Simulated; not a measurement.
Two members of one family (Series GeH2X2), computed with an electronic-structure code in the gas phase. The two geometries come from different levels. Binding counts from free atoms in the multiplicity of their measured ground term, without zero-point energy. The structures are stationary points that may keep the symmetry of their start.

First: Ge(CF3)2H2 (singlet, charge 0, r2SCAN-D4/def2-SVP geometry).

Cartesian coordinates in Å:
```
Ge 0.169 -0.060 -0.859
C -1.601 -0.264 0.028
F -2.589 -0.387 -0.881
F -1.889 0.800 0.799
F -1.638 -1.355 0.813
C 1.479 0.307 0.596
F 1.487 -0.680 1.510
F 1.192 1.452 1.238
F 2.729 0.418 0.107
H 0.123 1.140 -1.802
H 0.538 -1.371 -1.549
```

```
              level  HOMO (eV)  LUMO (eV)  gap (eV)  binding per atom (eV)
    PBE-D4/def2-SVP      -7.76      -0.52      7.24                   4.11
   PBE-D4/def2-TZVP      -8.03      -0.75      7.28                   3.99
r2SCAN-D4/def2-TZVP      -8.40      -0.50      7.90                   3.85
   PBE0-D4/def2-SVP      -9.49       0.20      9.70                   3.90
 BHLYP-D4/def2-TZVP     -11.19       0.83     12.03                   3.54
```

Second: Ge(vinyl)2H2 (singlet, charge 0, PBE-D4/def2-SVP geometry).

```xyz
13

Ge   -0.1504   -0.7702    0.2021
C    -0.4840    0.7715    1.3584
C    -1.7058    1.1015    1.8163
H     0.3817    1.4053    1.6280
H    -2.5997    0.5015    1.5726
H    -1.8726    1.9851    2.4570
C     0.5973   -0.1917   -1.5091
C     1.8079   -0.5774   -1.9549
H    -0.0060    0.5004   -2.1238
H     2.4495   -1.2648   -1.3756
H     2.2162   -0.2270   -2.9189
H    -1.5116   -1.4948   -0.0032
H     0.8774   -1.7395    0.8512
```

Estimate how these quantities change from the first to the second (second minus first).


```json
{"level": "PBE-D4/def2-SVP", "Δ HOMO (eV)": "1.25", "Δ LUMO (eV)": "-0.86", "Δ gap (eV)": "-2.11", "Δ binding per atom (eV)": "-0.05"}
{"level": "PBE-D4/def2-TZVP", "Δ HOMO (eV)": "1.43", "Δ LUMO (eV)": "-0.81", "Δ gap (eV)": "-2.24", "Δ binding per atom (eV)": "0.04"}
{"level": "r2SCAN-D4/def2-TZVP", "Δ HOMO (eV)": "1.59", "Δ LUMO (eV)": "-0.86", "Δ gap (eV)": "-2.46", "Δ binding per atom (eV)": "0.12"}
{"level": "PBE0-D4/def2-SVP", "Δ HOMO (eV)": "1.84", "Δ LUMO (eV)": "-0.59", "Δ gap (eV)": "-2.43", "Δ binding per atom (eV)": "0.10"}
{"level": "BHLYP-D4/def2-TZVP", "Δ HOMO (eV)": "2.55", "Δ LUMO (eV)": "-0.32", "Δ gap (eV)": "-2.87", "Δ binding per atom (eV)": "0.32"}
```

Timing: 22 timed runs behind this (inputs of 11 to 13 atoms) took 1.4 to 35 s of wall time each (median 5.2 s), on 2 to 4 threads of AMD EPYC 7R13 or Arm Neoverse V2. For example: PBE-D4/def2-SVP single point (3 runs, 11 to 13 atoms), 1.4 to 3.2 s each on 2 to 4 threads; BHLYP-D4/def2-TZVP single point (2 runs, 11 to 13 atoms), 4.3 to 6 s each on 2 to 4 threads; PBE-D4/def2-SVP relaxation (13 atoms), 7 s on 2 threads; r2SCAN-D4/def2-TZVP single point (4 runs, 11 to 13 atoms), 4.9 to 35 s each on 2 to 4 threads. The times give a sense of scale, and aren't a controlled comparison. The hosts were shared, so the times are rough. The program was a development build.
